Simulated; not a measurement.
Consider the substitution at a C–Se bond: `[SeH]C1CO1` + H–F → `FC1CO1` + H₂Se.

Computed with an electronic-structure code on PBE0-D4/def2-TZVP structures; ΔE is electronic, products minus reactants. CCSD(T)/CBS is the MP2 limit (def2-TZVPP, def2-QZVPP) plus CCSD(T) − MP2 in def2-TZVPP, frozen cores. This one scheme is used for every species. DFT in def2-TZVPP. For Se outer-core shells are correlated without core-valence functions, which leaves a few kJ/mol of doubt a bond. Scalar relativity is left out up to krypton. Each species was taken in one conformer, which may not be the lowest.

CCSD(T)/CBS gives +3.2 kcal/mol.

Question: Another level gave -0.9 kcal/mol. Which?
A. r2SCANh/def2-TZVPP
B. PBE-QIDH/def2-TZVPP
C. BHLYP/def2-TZVPP
D. B2PLYP/def2-TZVPP

Answer: A. r2SCANh -0.9, BHLYP -2.4, B2PLYP 0.3, PBE-QIDH 1.7 kcal/mol.

Largest T1 diagnostic among the species: 0.012.

Leaving LDA and LC-ωPBE aside and taking each functional with its dispersion term where it has one, the values, not all of them listed here, spread over 4.0 kcal/mol, from B97M-V to revPBE-D4. LDA lies −0.8 kcal/mol from PBE without D4. The D4 term adds +2.0 kcal/mol with B3LYP and +1.0 kcal/mol with PBE0; it sums over pairs of atoms, weighted by their polarisabilities, and B3LYP, whose exchange is more repulsive, gets the larger term.

B3LYP here is the variant with VWN-RPA as its local correlation; programs differ in this.

CCSD(T)/CBS has its own doubt, a few kJ/mol and more with outer-core shells, so smaller differences from it don't rank the levels.

Wall-clock times of runs on species here (2 to 8 atoms): revPBE-D4/def2-TZVPP single point (4 runs), 0.15 to 2.2 s each; LC-wPBE/def2-TZVPP single point (2 runs), 0.72 to 1.4 s each; PBE0-D4/def2-TZVP relaxation (4 runs), 0.76 to 21 s each; PBE0-D4/def2-TZVP vibrational analysis (4 runs), 1.2 to 99 s each. They ran on 2 threads of AMD EPYC 7R13 or AMD EPYC 9R45 (where recorded). Some hosts were shared, so the times are rough. The program was a development build.
